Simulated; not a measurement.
The numbers below are computed, except where a source is named.
All-electron atom: Fl in [Rn] 5f14 6d9 7s2 7p2 6f1 (a chosen configuration; the ground configuration is not known).

Code: a radial shooting solver on a logarithmic mesh with Libxc functionals. Model: scalar-relativistic Kohn-Sham, SCAN, spin-polarised, spherical densities, finite nucleus; open shells are filled with parallel spins first (spin-orbit coupling, left out, can overturn this in heavy ions); meta-GGA in the generalised Kohn-Sham scheme; Fermi nuclear charge, rms radius 6.1 fm (estimated from 0.836 A^(1/3) + 0.57 fm).

Energy parts (eV):
| part | energy |
|---|---|
| total | -1339820.15 |
| kinetic | 1802608.23 |
| electron-nucleus | -3595668.29 |
| Hartree | 472469.94 |
| exchange-correlation | -19230.03 |

Orbitals (lengths in bohr, moments of r in powers of bohr; r(max) is where P^2 peaks):
orbital  occ.  eigenvalue (eV)    r(max)    <1/r>
1s up       1        -202028.8  0.005005    196.4
1s down     1        -202028.8  0.005005    196.4
2s up       1        -41561.21   0.03305    46.37
2s down     1        -41561.16   0.03305    46.37
2p up       3        -30800.42   0.03106    32.17
2p down     3        -30800.36   0.03106    32.17
3s up       1        -11217.53   0.09608    16.42
3s down     1        -11217.49   0.09608    16.42
3p up       3        -8349.206    0.1053    12.61
3p down     3        -8349.165    0.1053    12.61
3d up       5        -6669.339   0.08761    11.29
3d down     5        -6669.284   0.08761    11.29
4s up       1        -3252.445    0.2134    7.148
4s down     1        -3252.365    0.2134    7.148
4p up       3        -2324.398    0.2403    5.749
4p down     3        -2324.342    0.2403    5.749
4d up       5        -1683.103    0.2433    5.125
4d down     5        -1683.032    0.2433    5.125
4f up       7        -1098.113    0.2051    4.753
4f down     7        -1098.036    0.2051    4.753
5s up       1        -868.4542    0.4246    3.381
5s down     1        -868.2959    0.4246    3.380
5p up       3        -559.6775    0.4890    2.749
5p down     3        -559.6082    0.4891    2.749
5d up       5        -323.8568    0.5363    2.356
5d down     5        -323.7955    0.5364    2.356
5f up       7        -109.4544    0.5869    1.928
5f down     7        -109.2797    0.5869    1.929
6s up       1        -172.0423    0.8371    1.553
6s down     1        -171.4656    0.8368    1.557
6p up       3         -88.0141     1.016    1.190
6p down     3         -87.1175     1.015    1.192
6d up       5         -26.9350     1.281   0.8550
6d down     4         -25.9545     1.281   0.8577
6f up       1          -0.4182     15.91  0.06453
7s up       1         -23.6177     1.863   0.6115
7s down     1         -22.7317     1.857   0.6174
7p up       2          -9.5386     2.612   0.4090

The highest occupied level is 6f up at -0.418 eV. The spin density at the nucleus is -137.8 e/bohr^3 (1s -3.4, 2s -0.8, 3s 3.9, 4s 12.9, 5s 14.7, 6s -108.4, 7s -56.8). Summed over all electrons, <r^2> = 412.9 bohr^2, which gives a Langevin (diamagnetic) susceptibility term of -327 x 10^-6 cm^3/mol. The density falls to 0.001 e/bohr^3 at r = 4.50 bohr.

Empty levels of this run are not shown, since the potential may be unsettled where no density lies.

Time and hardware: the run behind this took 0.5 s of wall time on one thread (processor not recorded).
